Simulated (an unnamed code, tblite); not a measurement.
Species of one formula, C3H7Cl2Ga (singlet), each relaxed with B3LYP-D4/def2-SVP in the unnamed code.

The xTB rows come from tblite. Correlated methods freeze 22 core orbitals; core or outer-core shells of Ga are correlated, in sets that lack core-valence functions.

Other spin states weren't relaxed.

A: GaCl2(iPr) (C3H7Cl2Ga)

B: GaCl2(nPr) (C3H7Cl2Ga)

Task: Estimate their order by electronic energy at PBE-QIDH/def2-TZVP, counted from the lowest.

Result: B (0.00) < A (0.06), in eV.

Task: Do the other levels pick the same lowest one?

Result: All that were run do. Energies above each level's lowest (eV):

| level | A | B |
| --- | --- | --- |
| GFN1-xTB | 0.05 | 0.00 |
| GFN2-xTB | 0.02 | 0.00 |
| HF/STO-3G | 0.18 | 0.00 |
| HF/def2-SVP | 0.11 | 0.00 |
| HF/def2-TZVP | 0.12 | 0.00 |
| PBE-D4/def2-SVP | 0.02 | 0.00 |
| PBE-D4/def2-TZVP | 0.03 | 0.00 |
| r2SCAN-D4/def2-TZVP | 0.04 | 0.00 |
| PBE0-D4/def2-SVP | 0.03 | 0.00 |
| PBE0-D4/def2-TZVP | 0.05 | 0.00 |
| ωB97M-V/def2-TZVP | 0.05 | 0.00 |
| PBE-QIDH/def2-TZVP | 0.06 | 0.00 |
| MP2/def2-SVP | 0.04 | 0.00 |
| MP2/def2-TZVP | 0.04 | 0.00 |
| CCSD/def2-SVP | 0.05 | 0.00 |
| CCSD(T)/def2-SVP | 0.04 | 0.00 |
Point groups (tolerance 0.1 Å): A not assigned, B not assigned.

Hardware: 26 runs behind this (inputs of 13 atoms), on 1 to 4 threads of Arm Neoverse V1. The unnamed code was a development build.
